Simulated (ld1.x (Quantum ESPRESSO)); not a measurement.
## Pseudopotential generation for Bk: ultrasoft, PBEsol, scalar-relativistic.

- Element: berkelium
- Generator: ld1.x (Quantum ESPRESSO) 7.5
- Type: ultrasoft
- Functional: PBEsol
- Relativity: scalar-relativistic
- Frozen core: [Xe] 4f14 5d10
- Valence charge: 19
- Reference configuration: 5f9 6s2 6p6 6d0 7s0 7p0 (charge +2)
- Partial waves: 6s (bound): rcut 2.40, rcutus 2.65 bohr; 7s (bound, empty): rcut 2.40, rcutus 2.65 bohr; 6p (bound): rcut 3.00, rcutus 3.30 bohr; 7p (bound, empty): rcut 3.00, rcutus 3.30 bohr; 6d (bound, empty): rcut 3.15, rcutus 3.95 bohr; 6d channel at 4.3 Ry: rcut 3.15, rcutus 3.95 bohr; 5f (bound): rcut 1.45, rcutus 2.42 bohr; 5f channel at 0.05 Ry: rcut 1.45, rcutus 2.42 bohr
- Local potential: all-electron potential smoothed inside 2.45 bohr (lloc = -1)
- Core correction: Bessel-smoothed model core inside 1.20 bohr
- Augmentation charge: PSQ, inside the norm-conserving radii

(1) Estimate the cutoffs (Ry, on a coarse ladder) from which the occupation-weighted sum of valence levels, in a spherical-Bessel basis at the reference potential, stays within 10 and 1 mRy of its value at 400 Ry.

(2) What does a ghost test show?

(3) Is the overlap operator S = 1 + Σ q|β⟩⟨β| positive definite (Bessel basis up to 400 Ry)?

(4) Which valence shell sets the plane-wave cutoff?

## Answers

(1) 25 Ry and 35 Ry.

(2) No extra level below or beside the all-electron valence levels (s, p, d, f tested). The logarithmic derivative shows an extra or strongly shifted pseudo pole above the reference energy (d near 0.98 Ry).

(3) Barely: its lowest eigenvalue is 0.021 (s channel).

(4) 5f: its level needs 25 Ry to come within 1 mRy, against 8 Ry for 6s.

Test run stopped at test 1 of 7 (negative rho).

The calculation behind this took 2.4 s of wall time on one thread (processor not recorded).
